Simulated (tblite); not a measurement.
C₅H₂ClFO₃S₂.
Bonds: O1–C2 (double), C2–C3, C3–C4 (aromatic), C4–C5 (aromatic), C5–F6, C5–C7 (aromatic), C7–S8, S8–O9 (double), S8–O10 (double), S8–Cl11, C7–S12 (aromatic), C3–S12 (aromatic). Hydrogens: H13 on C2; H14 on C4.

Computed with GFN2-xTB (tblite), gas phase: L-BFGS steps from a force-field or distance-geometry start until the largest atomic force falls under 0.01 eV/Å.

Step 85: E = -1078.9164 eV
```
atom  x, y, z in Å  |  force x, y, z in eV/Å
O1     -3.2591    1.7226    0.2230   -0.042  -0.005   0.012
C2     -2.9012    0.5819    0.1105    0.025  -0.015  -0.020
C3     -1.5080    0.1696   -0.0087    0.013  -0.012  -0.010
C4     -1.0150   -1.1055   -0.1740   -0.006  -0.021   0.011
C5      0.3852   -1.1102   -0.2405   -0.008   0.002  -0.062
F6      1.1081   -2.2121   -0.3914    0.024   0.023   0.026
C7      0.9294    0.1453   -0.1497   -0.009   0.012   0.040
S8      2.6166    0.6399   -0.0705    0.025   0.002  -0.026
O9      2.6555    2.0559   -0.2074    0.000  -0.032   0.023
O10     3.4470   -0.1826   -0.8763   -0.016  -0.002  -0.007
Cl11    3.0099    0.1948    1.8673    0.016   0.015   0.004
S12    -0.2442    1.3610    0.0510   -0.008  -0.001   0.001
H13    -3.6134   -0.2648    0.0874    0.017   0.033  -0.002
H14    -1.6115   -1.9962   -0.2428   -0.031   0.000   0.009
```

Step 86: E = -1078.9170 eV
```
atom  x, y, z in Å  |  force x, y, z in eV/Å
O1     -3.2600    1.7219    0.2251   -0.037  -0.021   0.004
C2     -2.9039    0.5809    0.1079    0.033   0.005  -0.001
C3     -1.5104    0.1680   -0.0077    0.020  -0.001  -0.004
C4     -1.0149   -1.1061   -0.1746   -0.011  -0.025  -0.003
C5      0.3857   -1.1080   -0.2366   -0.011  -0.008  -0.069
F6      1.1122   -2.2073   -0.3892    0.015   0.020   0.026
C7      0.9279    0.1478   -0.1411   -0.007   0.016   0.049
S8      2.6171    0.6380   -0.0711    0.029   0.013  -0.016
O9      2.6600    2.0536   -0.2135    0.002  -0.046   0.016
O10     3.4399   -0.1916   -0.8779   -0.025   0.012  -0.001
Cl11    3.0218    0.2021    1.8669    0.010   0.011  -0.002
S12    -0.2478    1.3611    0.0618   -0.012  -0.009  -0.009
H13    -3.6177   -0.2638    0.0809    0.015   0.024  -0.009
H14    -1.6106   -1.9971   -0.2531   -0.021   0.010   0.020
```

Question: Estimate the geometry and energy of step 87. (The exact step hangs on the optimiser's Hessian estimate; all steps are aligned on step 86, rigid shifts and turns removed.)

Answer: E = -1078.9175 eV, largest force 0.054 eV/Å
```
atom  x, y, z in Å  |  force x, y, z in eV/Å
O1     -3.2609    1.7219    0.2246   -0.019  -0.035  -0.004
C2     -2.9057    0.5806    0.1042    0.028   0.028   0.019
C3     -1.5121    0.1659   -0.0062    0.015   0.013   0.002
C4     -1.0152   -1.1075   -0.1746   -0.009  -0.019  -0.021
C5      0.3858   -1.1065   -0.2337   -0.010  -0.010  -0.052
F6      1.1160   -2.2033   -0.3869    0.008   0.015   0.021
C7      0.9263    0.1492   -0.1297   -0.001   0.011   0.041
S8      2.6171    0.6364   -0.0714    0.027   0.007  -0.004
O9      2.6619    2.0514   -0.2172    0.005  -0.040   0.003
O10     3.4312   -0.1984   -0.8821   -0.032   0.025   0.007
Cl11    3.0374    0.2090    1.8654    0.006   0.003  -0.008
S12    -0.2511    1.3605    0.0738   -0.012  -0.015  -0.015
H13    -3.6213   -0.2614    0.0729    0.008   0.002  -0.016
H14    -1.6102   -1.9983   -0.2613   -0.015   0.016   0.026
```

The energy changes by -0.0006 eV. The first-order estimate −F·Δx gives -0.0008 eV and the mean of the old and new forces, exact on a quadratic surface, -0.0006 eV. The step makes an angle of 80° with the force vector and moves no atom by more than 0.017 Å.

Hardware: one thread of an Arm Neoverse V1 (shared host).
